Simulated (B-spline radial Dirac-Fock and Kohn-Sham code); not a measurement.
## Core-hole lifetimes of No⁺

System: the No⁺ ion, [Rn] 5f14 7s1.

Model: independent-particle radiative and Coulomb Auger rates from relativistic LDA hole-state orbitals, with Dirac-Fock energies. Program: a radial finite-basis atomic code.

Partial widths are in eV. Coster-Kronig decay leaves a hole in the same principal shell; its rates are the weakest part of the model, often 1.5 to 2.5 times too large and more for N holes. Holes without an open Auger channel, or with an unreliable SCF state, are not listed.

```csv
hole,radiative,Auger,Coster-Kronig,total,fluorescence yield,lifetime (fs)
K,137,2.53,0,139,0.982,0.00473
L1,4.22,2.39,11.2,17.8,0.236,0.0369
L2,7.09,3.16,2.61,12.9,0.551,0.0512
L3,5.78,5.16,0,10.9,0.528,0.0601
M1,0.223,1.91,19.6,21.7,0.0103,0.0303
M2,0.230,1.99,14.8,17.0,0.0135,0.0387
M3,0.260,3.06,9.24,12.6,0.0207,0.0524
M4,0.366,4.26,0.519,5.14,0.0712,0.128
M5,0.333,4.61,0,4.94,0.0673,0.133
N1,0.0160,0.655,15.7,16.3,0.000982,0.0403
N2,0.0189,0.697,12.1,12.8,0.00147,0.0514
N3,0.0124,0.814,8.88,9.70,0.00127,0.0678
N4,0.00898,0.969,5.42,6.40,0.00140,0.103
N5,0.00700,1.11,5.97,7.09,0.000988,0.0929
N6,0.000306,0.998,0,0.998,0.000307,0.659
N7,0.000268,1.08,0,1.08,0.000248,0.611
```

Values without a named source are computed, but for edge energies of neutral atoms, which are taken from tables.
